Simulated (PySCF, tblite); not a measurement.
Isomers of C7H13FO, one GFN2-xTB conformer each. Single-point energies are computed at PBE0/pcSseg-1 (PySCF, gas phase, no added dispersion term), electronic only.

Question: Rank them by PBE0/pcSseg-1 energy, lowest first (kJ/mol).
A. `[CH3:1]/[C:2](=[CH:3]\[F:4])[O:5][C:6]([CH3:7])([CH3:8])[CH3:9]` with C1–C2–O5–C6 180°
B. `[CH3:1][C:2]([CH3:3])([CH3:4])[CH2:5][CH2:6][C:7](=[O:8])[F:9]` with C2–C5–C6–C7 81°, C5–C6–C7–O8 35°
C. `[CH3:1][CH:2]([CH3:3])[CH2:4][C@H:5]([CH3:6])[C:7](=[O:8])[F:9]` with C1–C2–C4–C5 64°, C2–C4–C5–C6 177°, C4–C5–C7–O8 -123°
D. `[F:1][CH2:2][C@H:3]1[CH2:4][CH2:5][CH2:6][O:7][CH2:8][CH2:9]1` with F1–C2–C3–C4 63°, C2–C3–C4–C5 58°, C3–C4–C5–C6 53°, C4–C5–C6–O7 -72°, C5–C6–O7–C8 95°
E. `[CH3:1][CH2:2][C:3]([CH3:4])([CH2:5][CH3:6])[C:7](=[O:8])[F:9]` with C1–C2–C3–C4 62°, C2–C3–C5–C6 175°, C2–C3–C7–O8 121°
F. `[CH3:1][C@@H:2]([F:3])[CH2:4][C@:5]1([CH3:6])[CH2:7][CH2:8][O:9]1` with C1–C2–C4–C5 163°, C2–C4–C5–C6 66°
G. `[CH3:1][CH2:2][O:3][CH2:4][CH2:5][C@@H:6]1[CH2:7][C@H:8]1[F:9]` with C1–C2–O3–C4 -179°, C2–O3–C4–C5 -177°, O3–C4–C5–C6 68°, C4–C5–C6–C7 159°
H. `[CH3:1][CH2:2][CH2:3][C:4]([CH3:5])([CH3:6])[C:7](=[O:8])[F:9]` with C1–C2–C3–C4 175°, C2–C3–C4–C5 61°, C3–C4–C7–O8 124°
I. `[CH3:1][CH:2]([CH3:3])[C:4]([CH3:5])([CH3:6])[C:7](=[O:8])[F:9]` with C1–C2–C4–C5 -59°, C2–C4–C7–O8 -124°
J. `[CH3:1][CH2:2][CH2:3][C@H:4]([CH2:5][CH3:6])[C:7](=[O:8])[F:9]` with C1–C2–C3–C4 178°, C2–C3–C4–C5 -177°, C3–C4–C5–C6 176°, C3–C4–C7–O8 -118°

Answer: H (0.0), C (2.4), E (3.2), B (4.0), J (4.6), I (5.0), D (108.9), F (142.0), A (161.3), G (195.0).

As drawn, the lowest has a C=O bond and a quaternary carbon, which the highest lacks; the highest has a three-membered ring, which the lowest lacks. Neighbours about 10 kJ/mol apart or less (CCCC(C)(C)C(=O)F and CC(C)C[C@H](C)C(=O)F; CC(C)C[C@H](C)C(=O)F and CCC(C)(CC)C(=O)F; CCC(C)(CC)C(=O)F and CC(C)(C)CCC(=O)F; CC(C)(C)CCC(=O)F and CCC[C@H](CC)C(=O)F; others) can change places with a better method, another conformer or zero-point energy. GFN2-xTB itself gives, in the same order: 1.6, 3.6, 4.9, 0.0, 6.8, 2.3, 22.7, 61.6, 80.6, 115.0. GFN2-xTB puts CC(C)(C)CCC(=O)F lowest instead; measured from each level's own lowest isomer, the values differ by up to 86.2 kJ/mol (FC[C@H]1CCCOCC1: 22.7 against 108.9).

Q: Which frontier levels, dipoles and rotational constants go with these structures?

A: 
| SMILES | HOMO (eV, PBE0/pcSseg-1) | LUMO (eV) | dipole (D) | A, B, C (MHz) |
| --- | --- | --- | --- | --- |
| CCCC(C)(C)C(=O)F | -8.67 | -0.27 | 3.10 | 2006, 1145, 1027 |
| CC(C)C[C@H](C)C(=O)F | -8.67 | -0.29 | 3.08 | 2195, 1021, 954.8 |
| CCC(C)(CC)C(=O)F | -8.65 | -0.30 | 3.11 | 1879, 1414, 1196 |
| CC(C)(C)CCC(=O)F | -8.91 | -0.37 | 3.05 | 2806, 944.5, 907.2 |
| CCC[C@H](CC)C(=O)F | -8.63 | -0.29 | 3.15 | 2262, 983.5, 817.9 |
| CC(C)C(C)(C)C(=O)F | -8.61 | -0.24 | 3.20 | 2096, 1299, 1221 |
| FC[C@H]1CCCOCC1 | -7.27 | 1.15 | 2.31 | 2239, 1334, 1123 |
| C[C@@H](F)C[C@]1(C)CCO1 | -7.10 | 1.25 | 2.48 | 2999, 995.0, 876.9 |
| C/C(=C\F)OC(C)(C)C | -6.25 | 1.08 | 2.30 | 2673, 986.8, 863.4 |
| CCOCC[C@@H]1C[C@H]1F | -7.40 | 1.50 | 2.14 | 2967, 679.0, 616.5 |

Q: What happens when harmonic zero-point energies from GFN2-xTB frequencies are added?

A: 
```
                 SMILES  ZPE (kJ/mol)  electronic (kJ/mol)  with ZPE (kJ/mol)
       CCCC(C)(C)C(=O)F         493.2                  0.0                0.0
   CC(C)C[C@H](C)C(=O)F         494.1                  2.4                3.3
       CCC(C)(CC)C(=O)F         493.2                  3.2                3.2
       CC(C)(C)CCC(=O)F         493.3                  4.0                4.1
     CCC[C@H](CC)C(=O)F         494.8                  4.6                6.2
     CC(C)C(C)(C)C(=O)F         492.7                  5.0                4.6
        FC[C@H]1CCCOCC1         503.5                108.9              119.2
C[C@@H](F)C[C@]1(C)CCO1         494.2                142.0              143.1
     C/C(=C\F)OC(C)(C)C         486.0                161.3              154.1
   CCOCC[C@@H]1C[C@H]1F         491.6                195.0              193.4
```

The zero-point energies span 17.5 kJ/mol. The lowest isomer stays, but the order above it changes.

Wall time of the runs with 22 atoms in the input, where recorded: PBE0/pcSseg-1 NMR shielding in PySCF (10 runs), 35 s to 2.8 min each. They ran on one thread of various AMD EPYC, Arm Neoverse and Intel Xeon processors (where recorded). The times give a sense of scale. Some hosts were shared with other jobs.
